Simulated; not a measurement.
Calculated with an electronic-structure code (gas phase, PBE0-D4/def2-TZVP geometries, no zero-point term in ΔE). CBS: MP2 limit from def2 TZ/QZ plus the TZ coupled-cluster correction, frozen cores. This one scheme is used for every species. DFT in def2-TZVPP. Scalar relativity is left out up to krypton. Each species was taken in one conformer, which may not be the lowest.

Consider the formal hydrolysis of a C–Zn bond: `O[SiH2][CH2][ZnH]` + H₂O → `OC[SiH2]O` + `[ZnH2]`.

(1) Is it downhill or uphill in electronic energy at CCSD(T)/CBS, and by how much? (Estimate.)

(2) What do these levels give: PBE-D4, PBE0-D4, ωB97X-V, ωB97M-V, B2PLYP, PBE0, MP2/def2-TZVPP, SCS-MP2/def2-TZVPP, CCSD(T)/def2-TZVPP, HF/def2-QZVPP, MP2/CBS(def2), CCSD/CBS(def2)? (Best estimate.)

Largest T1 diagnostic among the species: 0.016.

## Answers

(1) The calculation gave: Uphill: ΔE = +135.1 kJ/mol.

(2) Computed: PBE-D4 118.7, PBE0-D4 123.2, ωB97X-V 116.5, ωB97M-V 122.4, B2PLYP 121.4, PBE0 120.9, MP2/def2-TZVPP 141.6, SCS-MP2/def2-TZVPP 129.5, CCSD(T)/def2-TZVPP 128.8, HF/def2-QZVPP 105.5, MP2/CBS(def2) 147.9, CCSD/CBS(def2) 132.4 kJ/mol.

The D4 term adds +4.4 kJ/mol with B3LYP and +2.4 kJ/mol with PBE0; it sums over pairs of atoms, weighted by their polarisabilities, and B3LYP, whose exchange is more repulsive, gets the larger term. In def2-TZVPP, CCSD(T) changes the Hartree–Fock value by +23.9 kJ/mol (the triples alone add +2.7 kJ/mol) and MP2 by +36.7 kJ/mol.

B3LYP here is the variant with VWN-RPA as its local correlation; programs differ in this.

Wall-clock times of runs on species here (3 to 10 atoms): CCSD(T)/def2-QZVPP single point, 1.4 s on 2 threads; PBE0-D4/def2-TZVPP single point (4 runs), 0.2 to 3.9 s each on 2 to 4 threads; PBE0-D4/def2-TZVP vibrational analysis (3 runs), 0.8 s to 2.7 min each on 2 threads; CCSD(T)/def2-TZVPP single point (2 runs), 0.3 s to 2.2 min each on 2 threads. The processor was Arm Neoverse V1 (where recorded). Some hosts were shared, and the program was a development build.
